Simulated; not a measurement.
Reaction (redistribution): `C[SiH2]C(F)Br` + `[Cl][GeH2][Cl]` → `FC([SiH3])Br` + `[CH3][GeH]([Cl])[Cl]`

Calculated with an electronic-structure code (gas phase, PBE0-D4/def2-TZVP geometries, no zero-point term in ΔE). CCSD(T)/CBS adds triple-zeta CCSD(T) − MP2 to the extrapolated MP2 energy (def2 sets, frozen cores). Functionals use def2-TZVPP. B3LYP here is the variant with VWN-RPA as its local correlation; programs differ in this. For Br, Ge outer-core shells are correlated without core-valence functions, which leaves a few kJ/mol of doubt a bond. Scalar relativity is left out up to krypton. Each species was taken in one conformer, which may not be the lowest.

Task: Is it downhill or uphill in electronic energy at CCSD(T)/CBS, and by how much? (Best estimate.)

Result: The calculation gave: Nearly level: ΔE = -0.01 eV.

Task: What do these levels give: PBE0-D4, B3LYP-D4, ωB97X-V, ωB97M-V, PBE, r2SCAN, SCS-MP2/def2-TZVPP, CCSD/def2-TZVPP, CCSD(T)/def2-TZVPP, HF/def2-QZVPP, SCS-MP2/def2-QZVPP, HF/CBS(def2)? (An estimate is asked.)

Result: the program gave: PBE0-D4 0.03, B3LYP-D4 0.02, ωB97X-V 0.02, ωB97M-V 0.03, PBE 0.02, r2SCAN 0.03, SCS-MP2/def2-TZVPP -0.03, CCSD/def2-TZVPP -0.02, CCSD(T)/def2-TZVPP -0.02, HF/def2-QZVPP 0.00, SCS-MP2/def2-QZVPP -0.02, HF/CBS(def2) 0.01 eV.

Largest T1 diagnostic among the species: 0.010.

Wall-clock times of runs on species here (5 to 11 atoms): PBE0-D4/def2-TZVPP single point (4 runs), 1.1 to 6.5 s each; PBE0-D4/def2-TZVP vibrational analysis (2 runs), 29 to 40 s each. They ran on 2 to 4 threads of various AMD EPYC and Arm Neoverse processors (where recorded). Some hosts were shared with other jobs. The program was a development build.
